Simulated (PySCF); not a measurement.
Isomers of C5H10O3, mass 118.063 u with the commonest isotopes. Theory: PBE0/def2-SVPD in PySCF (dipole) on a GFN2-xTB geometry, gas phase. One conformer each, none proved a minimum here; rigid rotors.

Question: Order these by radius of gyration √(Σ m r²/M), largest first.
A. `[CH3:1][O:2][CH2:3][CH2:4][C:5](=[O:6])[O:7][CH3:8]` with C1–O2–C3–C4 180°, O2–C3–C4–C5 180°, C3–C4–C5–O6 0°, C4–C5–O7–C8 180° (methyl 3-methoxypropionate)
B. `[CH3:1][O:2][CH2:3][CH:4]1[O:5][CH2:6][CH2:7][O:8]1` with C1–O2–C3–C4 72°, O2–C3–C4–O5 -85°, C3–C4–O5–C6 -110°, C4–O5–C6–C7 -27°, O5–C6–C7–O8 33°, C6–C7–O8–C4 -27°
C. `[CH3:1][O:2][CH2:3][O:4][CH2:5][C:6]([CH3:7])=[O:8]` with C1–O2–C3–O4 -67°, O2–C3–O4–C5 -66°, C3–O4–C5–C6 172°, O4–C5–C6–C7 4°
D. `[CH3:1][O:2][C@@H:3]1[O:4][CH2:5][O:6][C@@H:7]1[CH3:8]` with C1–O2–C3–O4 -68°, O2–C3–O4–C5 -93°, C3–O4–C5–O6 -38°, O4–C5–O6–C7 35°, C5–O6–C7–C8 106°

Answer: A (2.451 Å), C (2.226 Å), B (1.996 Å), D (1.831 Å).

Question: Order these by rotational constant C, largest first.
A. `[CH3:1][O:2][CH2:3][O:4][CH2:5][C:6]([CH3:7])=[O:8]` with C1–O2–C3–O4 -67°, O2–C3–O4–C5 -66°, C3–O4–C5–C6 172°, O4–C5–C6–C7 4°
B. `[CH3:1][O:2][CH2:3][CH:4]1[O:5][CH2:6][CH2:7][O:8]1` with C1–O2–C3–C4 72°, O2–C3–C4–O5 -85°, C3–C4–O5–C6 -110°, C4–O5–C6–C7 -27°, O5–C6–C7–O8 33°, C6–C7–O8–C4 -27°
C. `[CH3:1][O:2][C@@H:3]1[O:4][CH2:5][O:6][C@@H:7]1[CH3:8]` with C1–O2–C3–O4 -68°, O2–C3–O4–C5 -93°, C3–O4–C5–O6 -38°, O4–C5–O6–C7 35°, C5–O6–C7–C8 106°
D. `[CH3:1][O:2][CH2:3][CH2:4][C:5](=[O:6])[O:7][CH3:8]` with C1–O2–C3–C4 180°, O2–C3–C4–C5 180°, C3–C4–C5–O6 0°, C4–C5–O7–C8 180°

Answer: C (1370 MHz), B (1118 MHz), A (955.5 MHz), D (718.9 MHz).

Question: Order these by rotational constant A, smallest first.
A. `[CH3:1][O:2][CH2:3][CH2:4][C:5](=[O:6])[O:7][CH3:8]` with C1–O2–C3–C4 180°, O2–C3–C4–C5 180°, C3–C4–C5–O6 0°, C4–C5–O7–C8 180°
B. `[CH3:1][O:2][CH2:3][O:4][CH2:5][C:6]([CH3:7])=[O:8]` with C1–O2–C3–O4 -67°, O2–C3–O4–C5 -66°, C3–O4–C5–C6 172°, O4–C5–C6–C7 4°
C. `[CH3:1][O:2][CH2:3][CH:4]1[O:5][CH2:6][CH2:7][O:8]1` with C1–O2–C3–C4 72°, O2–C3–C4–O5 -85°, C3–C4–O5–C6 -110°, C4–O5–C6–C7 -27°, O5–C6–C7–O8 33°, C6–C7–O8–C4 -27°
D. `[CH3:1][O:2][C@@H:3]1[O:4][CH2:5][O:6][C@@H:7]1[CH3:8]` with C1–O2–C3–O4 -68°, O2–C3–O4–C5 -93°, C3–O4–C5–O6 -38°, O4–C5–O6–C7 35°, C5–O6–C7–C8 106°

Answer: D (3188 MHz), B (4144 MHz), C (4807 MHz), A (8192 MHz).

| SMILES | point group | Ia (u·Å²) | Ib (u·Å²) | Ic (u·Å²) | κ | μa (D) | μb (D) | μc (D) |
| --- | --- | --- | --- | --- | --- | --- | --- | --- |
| COCCC(=O)OC | Cs | 61.69 | 653.99 | 703.02 | -0.99 | 0.49 | 0.51 | 0.00 |
| COCC1OCCO1 | C1 | 105.13 | 383.40 | 452.24 | -0.89 | 1.92 | 1.43 | 0.75 |
| COCOCC(C)=O | C1 | 121.95 | 519.40 | 528.91 | -0.99 | 2.29 | 2.07 | 0.66 |
| CO[C@@H]1OCO[C@@H]1C | C1 | 158.52 | 263.88 | 368.93 | -0.40 | 1.34 | 0.47 | 0.25 |

Time and hardware: 4 timed runs behind this (TDDFT PBE0/def2-SVPD; inputs of 18 atoms) needed 53 to 78 s of wall time each, on one thread of various Arm Neoverse and Intel Xeon processors. The hosts were shared, so the times are rough.
